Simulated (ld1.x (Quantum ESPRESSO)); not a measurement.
# protactinium (Pa), TM: configuration errors across variants

ld1.x (Quantum ESPRESSO) 7.5 input, shortened:

```
&input
   title='Pa', zed=91., rel=1, dft='PBE', iswitch=3,
   config='[Rn] 5f2 6d1 7s2 7p0'
 /
 &inputp
   pseudotype=2, tm=.true., lloc=0,
   nlcc=.false.
 /
4
6P  2  1   6.00   0.00  2.10  2.10  0.0
6D  3  2   1.00   0.00  2.45  2.45  0.0
5F  4  3   2.00   0.00  2.05  2.05  0.0
6S  1  0   2.00   0.00  2.15  2.15  0.0
 &test
   configts(1)='5f2 6s2 6p6 6d1 7s2 7p0'
 /
```

Occupied shells without a wave of their own: 7s. They enter only through the test configuration that unscreens the potential.

All-electron excitation energies from the reference (eV): (1) 5f2 6s2 6p6 6d1 7s1 7p0 6.588; (2) 5f2 6s2 6p6 6d1 7s0 7p0 18.413; (3) 5f2 6s2 6p6 6d0 7s0 7p0 36.300; (4) 5f2 6s2 6p6 6d1 7s0 7p2 6.353; (5) 5f3 6s2 6p6 6d1 7s0 7p0 8.675; (6) 5f2 6s2 6p6 6d0 7s2 7p1 1.599; (7) 5f3 6s2 6p6 6d0 7s1 7p0 6.938.

For the base: The 7s level has no wave, so the channel is fitted at the deeper level alone: the likely source of the large errors.

The file “base” misses its own reference levels by 1.3 eV. The file “wave 6d (bound): rc 2.45 bohr becomes 6d (bound): rc 1.66 bohr” misses its own reference levels by 1.3 eV. The file “wave 6d (bound): rc 2.45 bohr becomes 6d (bound): rc 1.88 bohr” misses its own reference levels by 1.3 eV. The file “wave 6d (bound): rc 2.45 bohr becomes 6d (bound): rc 2.16 bohr” misses its own reference levels by 1.3 eV. The file “wave 6d (bound): rc 2.45 bohr becomes 6d (bound): rc 2.72 bohr” misses its own reference levels by 1.3 eV. The file “wave 6d (bound): rc 2.45 bohr becomes 6d (bound): rc 3.08 bohr” misses its own reference levels by 1.3 eV. The file “wave 6d (bound): rc 2.45 bohr becomes 6d (bound): rc 3.34 bohr” misses its own reference levels by 1.3 eV. The file “wave 6d (bound): rc 2.45 bohr becomes 6d (bound): rc 3.68 bohr” misses its own reference levels by 1.3 eV.

Errors AE − PS in meV (a dash: test not solved or not reliable):

```tsv
change	(1)	(2)	(3)	(4)	(5)	(6)	(7)	bound ghosts
base	+260	-2.5	+508	-1529	+1172	+252	+1942	not determined
wave 6d (bound): rc 2.45 bohr becomes 6d (bound): rc 1.66 bohr	+267	+12	+474	-1524	+1165	+227	+1935	not determined
wave 6d (bound): rc 2.45 bohr becomes 6d (bound): rc 1.88 bohr	+265	+8.0	+491	-1523	+1171	+239	+1935	not determined
wave 6d (bound): rc 2.45 bohr becomes 6d (bound): rc 2.16 bohr	+261	-0.1	+504	-1527	+1172	+249	+1940	not determined
wave 6d (bound): rc 2.45 bohr becomes 6d (bound): rc 2.72 bohr	+261	-1.3	+505	-1528	+1172	+250	+1941	not determined
wave 6d (bound): rc 2.45 bohr becomes 6d (bound): rc 3.08 bohr	+262	+2.5	+498	-1526	+1171	+244	+1939	not determined
wave 6d (bound): rc 2.45 bohr becomes 6d (bound): rc 3.34 bohr	+263	+4.9	+492	-1525	+1171	+240	+1938	not determined
wave 6d (bound): rc 2.45 bohr becomes 6d (bound): rc 3.68 bohr	+263	+4.4	+494	-1525	+1171	+241	+1938	not determined
```

Give the same row for: wave 6d (bound): rc 2.45 bohr becomes 6d (bound): rc 2.48 bohr.

+260, -2.4, +508, -1528, +1172, +252, +1942; bound ghosts: not determined.

Timing: 9 timed runs behind this took 2.7 to 4.1 s of wall time each (median 2.7 s), on one thread (processor not recorded).
